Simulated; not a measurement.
Question: Species: Pa IV. Configuration: [Rn] 6d0.5 7s1.5 (fractional occupations, a model configuration). Method: Dirac Kohn-Sham, PBE, spin-unpolarised, spherical densities, point nucleus; open shells fill j = l - 1/2 first; computed with a radial shooting solver on a logarithmic mesh with Libxc functionals. Some entries of the table are withheld. Estimate them.

orbital  occ.  eigenvalue (hartree)  r(max) (bohr)
1s1/2       2             -4146.382       0.008271
2s1/2       2             -772.1796        0.04933
2p1/2       2             -744.1620        0.03532
2p3/2       4             -610.8554        0.04413
3s1/2       2             -195.1524         0.1392
3p1/2       2             -182.4684         0.1290
3p3/2       4             -151.8422         0.1465
3d3/2       4             -131.7610         0.1128
3d5/2       6             -125.5159         0.1174
4s1/2       2                   (1)         0.3101
4p1/2       2             -44.64401         0.3062
4p3/2       4             -36.70348         0.3403
4d3/2       4             -27.64829         0.3284
4d5/2       6             -26.18446         0.3382
4f5/2       6             -14.29941         0.2887
4f7/2       8             -13.92192         0.2930
5s1/2       2                   (2)         0.6470
5p1/2       2              -9.90562         0.6668
5p3/2       4              -8.04895         0.7382
5d3/2       4              -4.84834         0.8003
5d5/2       6              -4.57102         0.8236
6s1/2       2              -2.81411          1.364
6p1/2       2                   (3)          1.479
6p3/2       4                   (4)          1.649
6d3/2     0.5              -0.99508          2.072
6d5/2       0              -0.95859          2.139
7s1/2     1.5              -0.89962          2.969

Answer: 
(1) 4s1/2 eigenvalue (hartree): -50.33030
(2) 5s1/2 eigenvalue (hartree): -12.09109
(3) 6p1/2 eigenvalue (hartree): -2.15194
(4) 6p3/2 eigenvalue (hartree): -1.80245

The run behind this took 0.28 s on one thread (processor not recorded).
